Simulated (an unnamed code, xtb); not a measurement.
Redistribution: C3H9B + B(CH3)2(OH) → BH(CH3)2 + C3H9BO

Species: C3H9B `CBCC`, singlet; B(CH3)2(OH), singlet; BH(CH3)2, singlet; C3H9BO `CCB(C)O`, singlet. The partners trade CH3 for H; both sit on C, so the bond types are kept.

Shapes, held fixed at every level: PBE0-D4/def2-TZVP. Flexible molecules stand in one conformer, not always the lowest. Programs: unnamed code, xtb 6.7.1, xtb 6.7.1 later snapshot. The zero-point and thermal change to 298 K, harmonic and unscaled (PBE0-D4/def2-TZVP), is +0.1 kJ/mol.

Q: Estimate ΔH(298 K) of this reaction.

A: The highest level, CCSD(T)/CBS estimate, gives ΔH(298 K) = -1.3 kJ/mol; the levels span -1.3 to +0.1. That is about zero within the method's error. They disagree on the sign: 1 of 9 are positive. The column of differences is taken from that level and isn't an error. No measured value is set beside it here. The CBS estimate extrapolates MP2 from def2-TZVPP and def2-QZVPP and adds CCSD(T) − MP2 in the triple-zeta set, cores frozen.

```json
{"level": "GFN1-xTB", "kind": "semi-empirical", "ΔH(298 K) (kJ/mol)": "+0.1", "less CCSD(T)/CBS estimate": "+1.4"}
{"level": "HF/def2-SVP", "kind": "Hartree–Fock", "ΔH(298 K) (kJ/mol)": "-0.6", "less CCSD(T)/CBS estimate": "+0.7"}
{"level": "B3LYP-D4/def2-TZVPP", "kind": "global hybrid", "ΔH(298 K) (kJ/mol)": "-0.6", "less CCSD(T)/CBS estimate": "+0.7"}
{"level": "PBE0-D4/def2-TZVPP", "kind": "global hybrid", "ΔH(298 K) (kJ/mol)": "-1.1", "less CCSD(T)/CBS estimate": "+0.2"}
{"level": "MP2/def2-SVP", "kind": "perturbation theory", "ΔH(298 K) (kJ/mol)": "-1.2", "less CCSD(T)/CBS estimate": "+0.1"}
{"level": "CCSD(T)/def2-SVP", "kind": "coupled cluster or CI", "ΔH(298 K) (kJ/mol)": "-1.2", "less CCSD(T)/CBS estimate": "+0.1"}
{"level": "CCSD/def2-SVP", "kind": "coupled cluster or CI", "ΔH(298 K) (kJ/mol)": "-1.1", "less CCSD(T)/CBS estimate": "+0.2"}
{"level": "CCSD/def2-TZVPP", "kind": "coupled cluster or CI", "ΔH(298 K) (kJ/mol)": "-1.2", "less CCSD(T)/CBS estimate": "+0.1"}
{"level": "CCSD(T)/CBS estimate", "kind": "coupled cluster or CI", "ΔH(298 K) (kJ/mol)": "-1.3", "less CCSD(T)/CBS estimate": "0.0"}
```

Cost, on various AMD EPYC, Arm Neoverse and Intel Xeon processors (where recorded): CCSD(T)/def2-SVP single point in the unnamed code (4 runs, 10 to 14 atoms), 2.5 to 8 s each on 2 to 4 threads; B3LYP-D4/def2-TZVPP single point in the unnamed code (4 runs, 10 to 14 atoms), 4.4 to 5 s each on 2 to 4 threads; PBE0-D4/def2-TZVP vibrational analysis in the unnamed code (4 runs, 10 to 14 atoms), 88 s to 3.3 min each on 2 to 4 threads. The times give a sense of scale, and aren't a controlled comparison. Some hosts were shared with other jobs. The unnamed code was a development build.
